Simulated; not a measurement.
Mean bond length (Å) of eight silicon and germanium compounds: PBE-D3(BJ) beside PBE0-D3(BJ), computed with an electronic-structure code for isolated molecules in the bases named; differences from unrounded values. The eight are the first of their class met in an unordered collection, after screening for sound electronic states; none was chosen by its value. Each level has its own optimised geometry.

| molecule | basis | PBE0-D3(BJ) |
|---|---|---|
| C2H4ClNOSi, SMILES C[Si@@H](Cl)OC#N | def2-SVP | 1.426 |
| C2H6GeN2, SMILES [NH2][Ge@@H]1[CH2]N=[CH]1 | def2-SVP | 1.403 |
| ClH5O2Si2, SMILES O[SiH](O)[SiH2]Cl | def2-SVP | 1.574 |
| Ge(H)2(Cl)(Et) (C₂H₇ClGe), SMILES C[CH2][GeH2][Cl] | def2-SVP | 1.423 |
| CH₆ClNSi₃, SMILES Cl[Si@H]1C=N[SiH2][SiH2]1 | def2-SVP | 1.694 |
| CH9NOSi3, SMILES [SiH3][C@H]1N[SiH2]O[SiH2]1 | def2-SVP | 1.529 |
| C₂H₆N₂Si, SMILES C#C[SiH](N)N | def2-SVP | 1.313 |
| Ge(H)2(Cl)(OMe) (CH₅ClGeO), SMILES C[O][GeH2][Cl] | def2-SVP | 1.464 |

Question: Estimate the PBE-D3(BJ) values and say how PBE-D3(BJ) differs from PBE0-D3(BJ) over the set. (Estimate from the structure and the level; the computed values follow.)

Answer: 
```json
[
 {"molecule": "C2H4ClNOSi, SMILES C[Si@@H](Cl)OC#N", "PBE-D3(BJ)": "1.438", "difference": "0.012"},
 {"molecule": "C2H6GeN2, SMILES [NH2][Ge@@H]1[CH2]N=[CH]1", "PBE-D3(BJ)": "1.418", "difference": "0.015"},
 {"molecule": "ClH5O2Si2, SMILES O[SiH](O)[SiH2]Cl", "PBE-D3(BJ)": "1.588", "difference": "0.014"},
 {"molecule": "Ge(H)2(Cl)(Et) (C₂H₇ClGe), SMILES C[CH2][GeH2][Cl]", "PBE-D3(BJ)": "1.434", "difference": "0.011"},
 {"molecule": "CH₆ClNSi₃, SMILES Cl[Si@H]1C=N[SiH2][SiH2]1", "PBE-D3(BJ)": "1.706", "difference": "0.012"},
 {"molecule": "CH9NOSi3, SMILES [SiH3][C@H]1N[SiH2]O[SiH2]1", "PBE-D3(BJ)": "1.541", "difference": "0.012"},
 {"molecule": "C₂H₆N₂Si, SMILES C#C[SiH](N)N", "PBE-D3(BJ)": "1.324", "difference": "0.010"},
 {"molecule": "Ge(H)2(Cl)(OMe) (CH₅ClGeO), SMILES C[O][GeH2][Cl]", "PBE-D3(BJ)": "1.478", "difference": "0.014"}
]
```
PBE-D3(BJ) lies below PBE0-D3(BJ) in 0 and above it in 8 of the eight; the mean signed difference is 0.013 and the largest 0.015 Å.
